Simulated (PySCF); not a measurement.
# How methods differ on the ionisation energy of Sg(80+)

Sg(80+) [Ar] 3d8 [3d3/2^4 3d5/2^4, M_J = 4] → Sg(81+) [Ar] 3d7 [3d3/2^4 3d5/2^3, M_J = 9/2], as a difference of total energies. Computed with PySCF 2.14 in an even-tempered Gaussian basis (14 s from 33 bohr⁻², ratio 2.8; 13 p from 43 bohr⁻², ratio 2.8; 8 d from 43 bohr⁻², ratio 2.8; 3 f from 150 bohr⁻², ratio 3), with the two-component X2C-1e Hamiltonian. Correlated levels: [Ne] frozen; the 58 highest virtual spinors dropped. "Screened" scales the spin-orbit matrix elements by Boettger's factors to mimic the two-electron term; Breit and QED terms are absent.

```
                    method  ionisation energy (eV)
           GHF (spin-free)                 11233.8
          GMP2 (spin-free)                 11235.1
 GHF (screened spin-orbit)                 11083.5
GMP2 (screened spin-orbit)                 11084.6
```

Breit and QED terms and the two-electron picture change are absent.

The spin-free rows relax to the high-spin LS determinant and lack the spin-orbit shift.

The labels give the starting determinants; with spin-orbit coupling the two ends relaxed to ⟨J²⟩ = 20.00, ⟨L²⟩ = 13.76, ⟨S²⟩ = 1.99 and ⟨J²⟩ = 24.75, ⟨L²⟩ = 17.03, ⟨S²⟩ = 2.62.

For comparison: 11080 ± 150 eV (theoretical estimate listed by NIST; NIST Atomic Spectra Database, ionization energies).
